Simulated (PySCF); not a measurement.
The vertical singlet excitations below were computed for one of the candidates. Theory: TDDFT CAM-B3LYP/def2-SVPD, vertical, gas phase, core orbitals frozen in the response in PySCF. Geometries: PBE0-D3(BJ)/def2-SVP, one conformer each. Atoms past krypton carry core potentials; spin–orbit coupling is left out.

```csv
state,λ (nm),f
S1,166.8,0.0051
S2,161.3,0.0096
S3,153.5,0.0011
S4,153.1,0.0041
S5,149.0,0.107
S6,147.3,0.087
S7,144.4,0.0001
S8,142.3,0.273
S9,139.6,0.316
S10,138.6,0.050
S11,138.0,0.082
S12,136.8,0.015
S13,135.8,0.0024
S14,134.8,0.013
S15,133.9,0.0001
```

Orbital energies (eV): HOMO-3 -11.07, HOMO-2 -10.18, HOMO-1 -9.68, HOMO -9.17, LUMO 1.20, LUMO+1 1.41, LUMO+2 1.81.

Question: Which structure fits?
A. `[GeH2]([CH2]C)[CH2]C`
B. `C[N](C)[Ge@H]([NH2])[Cl]`
C. `[InH]([CH2]C)[CH2]C`

Answer: A. Its S1, at 7.43 eV, is the highest among the candidates; the nearest of the others has S1 at 6.20 eV. S1 is HOMO→LUMO (88%). Löwdin shares by element: HOMO carbon 50% or more, germanium 20% (atoms not listed hold the other 29%); LUMO germanium 37%, carbon 20% or more (atoms not listed hold the other 43%). At the same level the other candidates give, for their lowest levels:
- `[H][In]([CH2]C)[CH2]C`: 297 nm (f 0.000); 266 nm (f 0.002); 213 nm (f 0.109); 192 nm (f 0.045); 181 nm (f 0.001); T1 3.95 eV; HOMO -7.94, LUMO -0.44 eV
- `C[N](C)[Ge@H]([NH2])[Cl]`: 200 nm (f 0.013); 197 nm (f 0.092); 192 nm (f 0.018); 183 nm (f 0.040); 178 nm (f 0.019); T1 5.61 eV; HOMO -7.96, LUMO 0.93 eV
Triplets come from the Tamm–Dancoff approximation.


Cost: 3 timed runs behind this (TDDFT CAM-B3LYP/def2-SVPD; inputs of 15 to 17 atoms) took 68 s to 2.6 min of wall time each, on one thread of AMD EPYC 7R43 or Arm Neoverse V2 (where recorded). Some hosts were shared with other jobs, which can slow a run.
